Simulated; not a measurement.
`CBNC[SiH3]` + `O[SiH2]F` → `CBO[SiH2]F` + `NC[SiH3]`  (ligand exchange at a B–N bond)

Computed with an electronic-structure code on PBE0-D4/def2-TZVP structures; ΔE is electronic, products minus reactants. CCSD(T)/CBS is the MP2 limit (def2-TZVPP, def2-QZVPP) plus CCSD(T) − MP2 in def2-TZVPP, frozen cores. Each species was taken in one conformer, which may not be the lowest.

```csv
species,HF/def2-TZVPP energy (Eh)
`CBNC[SiH3]`,-449.73342
`O[SiH2]F`,-465.19472
`CBO[SiH2]F`,-529.57109
`NC[SiH3]`,-385.35952
```

Question: Work out ΔE.

Answer: ΔE = (-529.57109) + (-385.35952) − (-449.73342) − (-465.19472) = -0.00247 Eh = -6.5 kJ/mol. CCSD(T)/CBS gives +11.7 kJ/mol.

Largest T1 diagnostic among the species: 0.012.

From PBE to PBE0 (25 % exact exchange), in def2-TZVPP and without D4, ΔE moves by −3.7 kJ/mol. In def2-TZVPP, CCSD(T) changes the Hartree–Fock value by +18.5 kJ/mol (the triples alone add +2.8 kJ/mol) and MP2 changes it by +20.8 kJ/mol.

Wall times of runs on species here: CCSD(T)/def2-TZVPP single point (4 runs), 16 s to 3.5 min each. They ran on 2 to 4 threads of various Arm Neoverse and Intel Xeon processors (where recorded). Some shared hosts; development build.
